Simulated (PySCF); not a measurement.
## Indirect couplings

Geometry:
| atom | x (Å) | y (Å) | z (Å) |
| --- | --- | --- | --- |
| Cu1 | -0.006 | -0.012 | 0.661 |
| C2 | -0.034 | -0.006 | 2.503 |
| O3 | -0.053 | 0.002 | 3.630 |
| C4 | 0.033 | -0.021 | -1.309 |
| F5 | -0.562 | 1.059 | -1.874 |
| F6 | -0.580 | -1.093 | -1.869 |
| F7 | 1.294 | -0.032 | -1.811 |

Indirect spin–spin couplings were computed at PBE/pcJ-1 (pcSseg-1 on Cu) (PySCF 2.14) on a PBE0-D3(BJ)/def2-SVP structure, for the isolated molecule, without vibrational or relativistic corrections. Couplings are averaged over pairs made equivalent by symmetry, fast rotation or ring inversion, so a value needn't be that of the named pair in this geometry, while other rotamers aren't included; one pair stands for each set, and the list holds those of at least 1.5 Hz over up to four bonds. One-bond C–F couplings come out tens of Hz too large with common functionals.

Isotopes: $^{13}$C, $^{19}$F, $^{17}$O. Couplings to quadrupolar nuclei such as 17O and 33S are rarely resolved in practice.

| pair | bonds | J (Hz) |
| --- | --- | --- |
| C2, O3 | 1 | ? |
| C4, F5 | 1 | ? |
| C2, C4 | 2 | 41.9 |
| F5, F6 | 2 | 12.2 |
| C2, F5 | 3 | 6.7 |
| O3, C4 | 3 | -2.3 |

Estimate the withheld couplings, with signs.

## Answers


- $^{1}J$(C2,O3) = 23.2 Hz (bond length 1.127 Å)
- $^{1}J$(C4,F5) = -448.2 Hz (bond length 1.357 Å)

Timing: the PBE/pcJ-1 Cu:pcSseg-1 indirect spin-spin coupling run behind this (7 atoms in its input) took 58 s of wall time on one thread of Arm Neoverse N1, with a peak memory of 0.65 GiB. The host was shared, so the time is rough.
